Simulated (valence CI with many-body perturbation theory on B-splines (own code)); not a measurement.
## Questions on Hs45+

Calculated by relativistic CI+MBPT: three valence electrons over a frozen Dirac-Fock core [Kr] 4d10 4f14, radial functions for each j: 11 s, 11 p, 9 d, 7 f, 5 g, 2 h, 1 i, with the one-electron correlation potential Σ1 (screened to all orders), the two-electron term Σ2, the three-electron term Σ3, Breit, model QED; selected single and double excitations, second order for the rest (own B-spline code, finite nucleus).

The last digits are not significant, and no measured levels were compared; by estimate large intervals hold to a few tenths of a per cent, small ones and those within an open d or f shell to about a per cent. The list stops below the first excitations out of the core. The start configuration was taken from a lighter ion of the sequence.

Levels are named by their leading jj configuration (3d3/2^4 stands for four electrons in 3d with j = 3/2), which in mixed levels can hold well under half, so a name can repeat and another be missing.

Rates and lifetimes use the calculated energies. Strong lines usually hold to 10 to 20 %, long lifetimes can be off by a factor of two.

Q: What is the ground level?

A: (5s^2 5p1/2) J=1/2, composition 100 % 5s2.5p 2P°, g = 0.659.

Q: How well does LS coupling describe the low levels?

A: Among the lowest 7 levels the leading LS term, summed over configurations, holds 76 % on average. For single configurations the figures are 75 % in LS and 99 % in jj coupling. Terms mix most in the J = 1/2 level at 836670 cm⁻¹, where the leading one holds 49 %.

Q: Name the longest-lived excited levels whose lifetime is computed, and their main decay.

A: (5s^2 5p3/2) J=3/2 at 1724800 cm⁻¹ lives 5.72 ns, mostly by E1 to (5s 5p1/2^2) J=1/2.

Q: Where does the other parity begin?

A: At (5s 5p1/2^2) J=1/2, 836670 cm⁻¹.

Q: Among levels below 2804500 cm⁻¹, which E1 lines absorb most strongly from the ground level?

A: to (5s 5p1/2 5p3/2) J=3/2 at 3.850 nm, f = 0.908; to (5s 5p1/2 5p3/2) J=1/2 at 3.842 nm, f = 0.675; to (5s 5p1/2^2) J=1/2 at 11.95 nm, f = 0.126.

Q: What is the ionisation energy?

A: 2017.3 eV.

Timing: the calculation behind this took 95 s of wall time on one thread of Arm Neoverse V1. The host was shared with other jobs, which can slow a run.
